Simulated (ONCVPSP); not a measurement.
# neptunium: one change to an ONCV potential, before and after

| Quantity | Value |
| --- | --- |
| Element | Np |
| Generator | ONCVPSP 4.0.1 |
| Type | optimised norm-conserving Vanderbilt (ONCV) |
| Functional | PBE |
| Relativity | scalar-relativistic |
| Frozen core | [Xe] 4f14 5d10 6s2 |
| Valence charge | 13 |
| Reference configuration | 5f4 6p6 6d1 7s2 |
| Partial waves | 7s: rc 3.40 bohr, ncon 4, nbas 9, qcut 1.9 1/bohr, 2 projectors, debl 0.3 Ha; 6p: rc 2.50 bohr, ncon 4, nbas 9, qcut 6.9 1/bohr, 2 projectors, debl 3 Ha; 6d: rc 2.65 bohr, ncon 4, nbas 8, qcut 3.4 1/bohr, 2 projectors, debl 1.6 Ha; 5f: rc 1.45 bohr, ncon 3, nbas 8, qcut 11.7 1/bohr, 2 projectors, debl 3.1 Ha |
| Local potential | polynomial inside 1.30 bohr (lpopt 5, dvloc0 4 Ha) |
| Core correction | none |

All-electron outer shells of the reference configuration (PBE, scalar-relativistic, ld1.x):

| shell | level (eV) | outermost node (bohr) | outermost maximum (bohr) |
| --- | --- | --- | --- |
| 6s | -49.96 | 0.76 | 1.32 |
| 6p | -23.99 | 0.87 | 1.58 |
| 7s | -4.30 | 1.71 | 3.42 |
| 5f | -4.27 | 0.43 | 1.02 |
| 6d | -2.26 | 1.05 | 2.35 |

Change: p: rc 3.4. In the p channel the program set the typed energies aside and used -0.882, 0.050 Ha.

Cutoffs: the cutoffs (Ha) at which the residual kinetic energy of the hardest occupied pseudo-wave falls to 1 and 0.1 mHa per electron; they do not see the model core or the augmentation charge, which bear on the density cutoff. Errors are all-electron minus pseudo energies relative to the spin-unpolarised reference configuration.

Problem. Predict the effect on cutoff, ghosts and configuration errors.

Solution. The potential gets neither clearly harder nor softer (50 Ha and 56 Ha → 50 Ha and 56 Ha); the bound ghosts move from s to p, s; the number of tests with a reliable result goes from 3 to 2.

```csv
quantity,base,changed
"cutoff, loose",50 Ha,50 Ha
"cutoff, tight",56 Ha,56 Ha
loose cutoff by channel,"s 1.8 Ha, p 12 Ha, d 4.8 Ha, f 50 Ha","s 1.8 Ha, p 11 Ha, d 4.8 Ha, f 50 Ha"
bound ghosts,s,"s, p"
GHOST(+) flags under 300 eV,p at 111.2 eV,none
tests with a reliable result,3 of 4,2 of 4
"error for 5f4 6p6 6d1 7s1, meV [ΔE 6.82 eV]",-6.4,-5.0
"error for 5f4 6p6 6d1 7s0, meV [ΔE 19.07 eV]",-20,-10
s: phases at 3.44 bohr within 0.05 rad from the reference energy up to (Ha; the scan ends near 5),1.5,1.5
d: phases at 2.69 bohr within 0.05 rad from the reference energy up to (Ha; the scan ends near 5),4.1,4.1
f: phases at 1.47 bohr within 0.05 rad from the reference energy up to (Ha; the scan ends near 5),to the end of the scan,to the end of the scan
```

 A true bound ghost makes a file unfit for plane-wave use even where its test errors are small: the radial tests pick states by their node count and pass the ghost by.

The phases are scanned on a grid, which can step over a narrow ghost, so a range of agreement may be shorter than given.

Of two timed runs behind this, the shorter took 7.7 s of wall time and the longer 8.7 s, on one thread (processor not recorded).
